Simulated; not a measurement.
Consider the formal exchange of groups at the Al–N bond: `[NH2][AlH][CH2]Br` + CH₄ → `[CH3][AlH][CH2]Br` + NH₃.

Program: an electronic-structure code. Geometries: PBE0-D4/def2-TZVP. ΔE: electronic, gas phase. CCSD(T)/CBS is the MP2 limit (def2-TZVPP, def2-QZVPP) plus CCSD(T) − MP2 in def2-TZVPP, frozen cores. This one scheme is used for every species. DFT in def2-TZVPP. B3LYP here is the variant with VWN-RPA as its local correlation; programs differ in this. For Br outer-core shells are correlated without core-valence functions, which leaves a few kJ/mol of doubt a bond. Scalar relativity is left out up to krypton. Each species was taken in one conformer, which may not be the lowest. Close contacts that the SMILES don't draw, and that count in the energies: Br···Al 2.84 Å in `[NH2][AlH][CH2]Br`.

```
         level  ΔE (kcal/mol)
       PBE0-D4           25.5
         B3LYP           27.1
MP2/def2-TZVPP           27.1
CCSD/CBS(def2)           26.1
```

(1) What does CCSD(T)/CBS give? (An estimate is asked.)

Largest T1 diagnostic among the species: 0.009.

Results:

(1) The program gave: +26.1 kcal/mol. The listed levels differ from it by -0.6, 1.0, 1.0, 0.0 kcal/mol.

CCSD(T)/CBS has its own doubt, a few kJ/mol and more with outer-core shells, so smaller differences from it don't rank the levels.

Wall times of runs on species here (4 to 10 atoms): PBE0-D4/def2-TZVPP single point (4 runs), 0.25 to 3.2 s each; CCSD(T)/def2-TZVPP single point (4 runs), 0.55 s to 2.3 min each. They ran on 2 to 4 threads of AMD EPYC 7R13 or Arm Neoverse V1 (where recorded). Some hosts were shared, so the times are rough. The program was a development build.
